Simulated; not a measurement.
Q: All-electron calculation, non-relativistic Kohn-Sham, LDA (Slater exchange, Perdew-Wang correlation), spin-polarised, spherical densities, point nucleus; open shells are filled with parallel spins first (spin-orbit coupling, left out, can overturn this in heavy ions). Program: a radial shooting solver on a logarithmic mesh with Libxc functionals. Response by self-consistent Sternheimer equations with the Hartree and adiabatic LDA kernel. For heavy and open-shell atoms this level of theory can miss by tens of per cent. Estimate the static dipole polarisabilities of Db ([Rn] 5f14 6d3 7s2) and Sm ([Xe] 4f6 6s2) and the C6 coefficients of the three pairs.

A: alpha = 128.4 and 212.9 bohr^3; C6 = 1919 (Db-Db), 2588 (Db-Sm), 3623 (Sm-Sm) hartree bohr^6.

Time and hardware: of two timed runs behind this, the shorter took 1.4 s of wall time and the longer 2.2 s, on one thread (processor not recorded).
